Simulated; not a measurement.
# Vertical ionisation from total energies

System: boric acid (H$_{3}$BO$_{3}$), singlet, at a GFN2-xTB geometry. Level: CAM-B3LYP/STO-3G. Sums are taken with unrounded values, so a last digit can differ.

Total energies at one geometry, open shells unrestricted:

```json
[
 {"state": "charge +0, multiplicity 1", "E (Eh)": "-248.85984"},
 {"state": "charge +1, multiplicity 2", "E (Eh)": "-248.55203"},
 {"state": "charge +0, multiplicity 3", "E (Eh)": "-248.52995"}
]
```

Problem. Work out the vertical ionisation energy, the singlet-triplet gap.

Solution. IP = E(+1) - E(0) = 0.30781 Eh × 27.2114 eV/Eh = 8.38 eV. The triplet lies 0.32989 Eh = 8.98 eV above the singlet. All are values of this method in this basis, for the states on which the SCF converged; none is measured.
